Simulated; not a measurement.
Values are calculated unless marked as measured or tabulated.
Species: Db2+. Configuration: [Rn] 5f14 6d2 7s1.

Code: a radial shooting solver on a logarithmic mesh with Libxc functionals. Model: Dirac Kohn-Sham, HCTH/407, spin-unpolarised, spherical densities, finite nucleus; open shells fill j = l - 1/2 first; Fermi nuclear charge, rms radius 5.96 fm (estimated from 0.836 A^(1/3) + 0.57 fm).

Energy parts (Ry):
total: -79473.5281
kinetic: 106256.5703
electron-nucleus: -213328.1056
Hartree: 28869.2190
exchange-correlation: -1271.2118

Orbitals (lengths in bohr, moments of r in powers of bohr; r(90%) holds 90 % of the orbital's charge):
| orbital | occ. | eigenvalue (Ry) | <r^2> | <1/r> | r(90%) | small-component weight |
|---|---|---|---|---|---|---|
| 1s1/2 | 2 | -11837.17 | 0.0001760 | 159.0 | 0.0209 | 1.75e-01 |
| 2s1/2 | 2 | -2334.610 | 0.002529 | 41.67 | 0.0729 | 4.24e-02 |
| 2p1/2 | 2 | -2267.477 | 0.001674 | 41.90 | 0.0621 | 4.28e-02 |
| 2p3/2 | 4 | -1711.161 | 0.002824 | 26.61 | 0.0783 | 3.39e-02 |
| 3s1/2 | 2 | -614.6143 | 0.01652 | 14.85 | 0.177 | 1.48e-02 |
| 3p1/2 | 2 | -582.5493 | 0.01457 | 14.82 | 0.169 | 1.49e-02 |
| 3p3/2 | 4 | -449.9850 | 0.02055 | 10.75 | 0.199 | 1.22e-02 |
| 3d3/2 | 4 | -399.5833 | 0.01514 | 10.66 | 0.177 | 1.21e-02 |
| 3d5/2 | 6 | -375.1430 | 0.01669 | 9.966 | 0.185 | 1.15e-02 |
| 4s1/2 | 2 | -169.4904 | 0.07473 | 6.361 | 0.368 | 5.66e-03 |
| 4p1/2 | 2 | -154.1948 | 0.07309 | 6.269 | 0.367 | 5.58e-03 |
| 4p3/2 | 4 | -117.3793 | 0.09792 | 4.875 | 0.423 | 4.55e-03 |
| 4d3/2 | 4 | -93.34983 | 0.09412 | 4.708 | 0.422 | 4.33e-03 |
| 4d5/2 | 6 | -87.01488 | 0.1015 | 4.464 | 0.438 | 4.10e-03 |
| 4f5/2 | 6 | -55.32019 | 0.08930 | 4.239 | 0.425 | 3.75e-03 |
| 4f7/2 | 8 | -53.50797 | 0.09260 | 4.148 | 0.432 | 3.66e-03 |
| 5s1/2 | 2 | -41.60372 | 0.2978 | 2.916 | 0.727 | 2.05e-03 |
| 5p1/2 | 2 | -35.04363 | 0.3132 | 2.808 | 0.749 | 1.94e-03 |
| 5p3/2 | 4 | -25.06813 | 0.4197 | 2.266 | 0.868 | 1.53e-03 |
| 5d3/2 | 4 | -15.47706 | 0.4925 | 2.053 | 0.954 | 1.30e-03 |
| 5d5/2 | 6 | -14.02078 | 0.5342 | 1.952 | 0.994 | 1.21e-03 |
| 6s1/2 | 2 | -7.42185 | 1.377 | 1.232 | 1.57 | 5.26e-04 |
| 6p1/2 | 2 | -5.32659 | 1.655 | 1.113 | 1.74 | 4.37e-04 |
| 6p3/2 | 4 | -3.63131 | 2.433 | 0.8807 | 2.12 | 2.95e-04 |
| 5f5/2 | 6 | -3.16795 | 0.9254 | 1.494 | 1.37 | 7.54e-04 |
| 5f7/2 | 8 | -2.91933 | 0.9825 | 1.451 | 1.41 | 7.18e-04 |
| 7s1/2 | 1 | -1.50008 | 8.698 | 0.4554 | 4.02 | 8.27e-05 |
| 6d3/2 | 2 | -1.42806 | 5.034 | 0.6117 | 3.16 | 1.40e-04 |
| 6d5/2 | 0 | -1.31589 | 5.702 | 0.5721 | 3.38 | 1.23e-04 |
| 7p1/2 | 0 | -1.08587 | 12.32 | 0.3776 | 4.79 | 5.68e-05 |
| 7p3/2 | 0 | -0.89758 | 16.82 | 0.3171 | 5.51 | 4.20e-05 |

The highest occupied level is 6d3/2 at -19.430 eV. Summed over all electrons, <r^2> = 59.32 bohr^2, which gives a Langevin (diamagnetic) susceptibility term of -47 x 10^-6 cm^3/mol. The electron density at the nucleus is 1.876e+07 e/bohr^3.

Timing: the calculation behind this took 0.32 s (wall time) on one thread of Arm Neoverse N1. The host was shared with other jobs, which can slow a run.
